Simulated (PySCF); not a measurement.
# Where the electron goes

Compound: C6H7N3.
Structure used (GFN2-xTB), in Å, numbered top down from 1:
```xyz
16
C6H7N3 angstrom
C      2.3211    0.7526   -0.2637
N      3.0845   -0.2985   -0.0514
N      2.5105   -1.4369    0.2378
C      1.2000   -1.5016    0.3067
C      0.3972   -0.3680    0.0752
C     -1.0622   -0.4147    0.1426
C     -1.8585    0.4573   -0.8029
C     -1.8036    0.8069    0.6379
N      0.9963    0.7833   -0.2163
H      2.8240    1.6816   -0.4986
H      0.7788   -2.4667    0.5495
H     -1.4657   -1.3879    0.3920
H     -2.7680    0.0435   -1.2101
H     -1.2916    1.0646   -1.4911
H     -2.6748    0.6436    1.2534
H     -1.1957    1.6498    0.9275
```

Computed, not measured: TDDFT wB97X-D/def2-SVPD, vertical, gas phase, core orbitals frozen in the response (PySCF 2.14.0, density-fitted response routines).

Kohn–Sham orbitals with the atoms that hold most of them (Löwdin shares over 4%, at most four atoms; ? is withheld):

| orbital | ε (eV) | atoms |
| --- | --- | --- |
| LUMO+2 | 2.28 | H12 15%, C4 14%, C6 13%, C7 10% |
| LUMO+1 | 0.68 | C1 23%, C4 19%, N2 14%, C5 14% |
| LUMO | ? | N3 25%, N9 21%, C5 18%, N2 14% |
| HOMO | -8.71 | ? |
| HOMO-1 | -9.86 | ? |
| HOMO-2 | -10.99 | N9 32%, N2 20%, C1 11%, C4 6% |
| HOMO-3 | -11.28 | C8 27%, C7 27%, N9 14%, C6 11% |

Question: Which atoms hold the HOMO, and with what shares?

Answer: N2 (bonded to C and N) 33%; N3 (bonded to C and N) 32%; N9 (bonded to 2 C) 12%; C4 (bonded to C, N and H) 8%. By element: nitrogen 77%, carbon 8% or more.

Question: Which atoms hold the HOMO-1, and with what shares?

Answer: C6 (bonded to 3 C and H) 16%; N2 (bonded to C and N) 16%; C4 (bonded to C, N and H) 15%; C5 (bonded to 2 C and N) 10%. By element: carbon 41% or more, nitrogen 16% or more.

Question: What is the LUMO energy, and the HOMO–LUMO gap?

Answer: ε(LUMO) = -0.18 eV; the gap is 8.52 eV (0.3132 hartree).

Question: How does S1 compare with the orbital gap of 8.52 eV?

Answer: S1 is at 3.26 eV (f = 0.0045), 5.26 eV below the gap, made of HOMO→LUMO (98%). 

Question: Give energy, strength and leading configuration of S1, S2, S3, S4 and S7, and follow the Löwdin shares of the leading atoms from the occupied to the empty orbital.

Answer: 
- S1 (3.26 eV, f 0.0045), HOMO→LUMO (98%): N2 33% → 14%, N3 32% → 25%, N9 12% → 21%
- S2 (4.13 eV, f 0.0003), HOMO→LUMO+1 (98%): N2 33% → 14%, N3 32% → at most 15%, C1 at most 8% → 23%, C4 8% → 19%
- S3 (5.42 eV, f 0.176), HOMO-1→LUMO (87%): C6 16% → at most 15%, N2 16% → 14%, N3 at most 11% → 25%, N9 at most 11% → 21%
- S4 (5.63 eV, f 0.0004), HOMO-2→LUMO (85%): N9 32% → 21%, N2 20% → 14%, N3 at most 7% → 25%
- S7 (6.43 eV, f 0.0036), HOMO-2→LUMO+1 (89%): N9 32% → at most 15%, N2 20% → 14%, C1 11% → 23%, C4 6% → 19%

One conformer stands for the species.

Cost: the TDDFT wB97X-D/def2-SVPD run behind this (16 atoms in its input) took 74 s of wall time on one thread (processor not recorded).
